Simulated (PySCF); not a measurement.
# (Et2Ga-mu-Cl)2: computed shieldings and shifts

(Et2Ga-mu-Cl)2, C8H20Cl2Ga2, point group C1.

Bonds: Ga1-C2, Ga1-C4, Ga1-Cl6, Ga1-Cl12, C2-C3, C4-C5, Cl6-Ga7, Ga7-C8, Ga7-C10, Ga7-Cl12, C8-C9, C10-C11. C2 carries H13, H14; C3 carries H15, H16, H17; C4 carries H18, H19; C5 carries H20, H21, H22; C8 carries H23, H24; C9 carries H25, H26, H27; C10 carries H28, H29; C11 carries H30, H31, H32.

GIAO calculations in PySCF 2.14.0 with density-fitted response routines on the PBE0-D3(BJ)/def2-SVP structure: isolated species, non-relativistic, equivalent atoms averaged; basis pcSseg-1 (pcSseg-2 on Ga).

Question: Give the isotropic shieldings (ppm) with B3LYP, PBE, PBE0.

Answer: 
```
                                          atoms                           environment  B3LYP    PBE   PBE0
                                        Ga1/Ga7                Ga bonded to 2 C, 2 Cl   1333   1293   1368
                                       Cl6/Cl12               chlorine bonded to 2 Ga    942    922    955
                                   C2/C4/C8/C10           carbon bonded to C, Ga, 2 H  165.8  164.7  173.2
                                   C3/C5/C9/C11               carbon bonded to C, 3 H  167.2  168.1  173.1
H15/H16/H17/H20/H21/H22/H25/H26/H27/H30/H31/H32      hydrogen on a carbon bonded to C  30.01  29.81  29.93
                H13/H14/H18/H19/H23/H24/H28/H29  hydrogen on a carbon bonded to C, Ga  30.70  30.38  30.63
                             HOMO–LUMO gap (eV)                                     –   6.79   5.24   7.22
```

Question: And the chemical shifts, against references computed in the same way?

Answer: 
```json
{"atoms": "Ga1/Ga7", "nucleus, reference": "71Ga, [Ga(H2O)6]3+", "B3LYP": "466", "PBE": "454", "PBE0": "449"}
{"atoms": "Cl6/Cl12", "nucleus, reference": "35Cl, HCl", "B3LYP": "-12", "PBE": "12", "PBE0": "-12"}
{"atoms": "C2/C4/C8/C10", "nucleus, reference": "13C, TMS", "B3LYP": "13.4", "PBE": "15.3", "PBE0": "11.2"}
{"atoms": "C3/C5/C9/C11", "nucleus, reference": "13C, TMS", "B3LYP": "12.1", "PBE": "11.9", "PBE0": "11.3"}
{"atoms": "H15/H16/H17/H20/H21/H22/H25/H26/H27/H30/H31/H32", "nucleus, reference": "1H, TMS", "B3LYP": "1.37", "PBE": "1.39", "PBE0": "1.34"}
{"atoms": "H13/H14/H18/H19/H23/H24/H28/H29", "nucleus, reference": "1H, TMS", "B3LYP": "0.68", "PBE": "0.82", "PBE0": "0.64"}
```

Question: Which part of the shielding of Ga1/Ga7 depends on the functional?

Answer: Diamagnetic: B3LYP 2647, PBE 2647, PBE0 2646 ppm; paramagnetic: B3LYP -1314, PBE -1353, PBE0 -1278 ppm. The diamagnetic part, set mainly by inner electrons, hardly moves; the paramagnetic part goes with low-lying magnetically allowed excitations and carries the spread.

Relativistic effects, spin–orbit coupling among them, are left out; they matter for Ga and for the light atoms bonded to it. The averaged Cl atoms aren't alike in the static structure (σ from 934 to 950 ppm); the average presumes fast exchange among these sites.

Wall-clock times with 32 atoms in the input: B3LYP/pcSseg-1 Ga:pcSseg-2 NMR shielding, 3.7 min; PBE/pcSseg-1 Ga:pcSseg-2 NMR shielding, 4.2 min; PBE0/pcSseg-1 Ga:pcSseg-2 NMR shielding, 4.5 min. They ran on 2 threads of Intel Xeon Platinum 8259CL. Each time covers all that its run computed. The hosts were shared, so the times are rough.
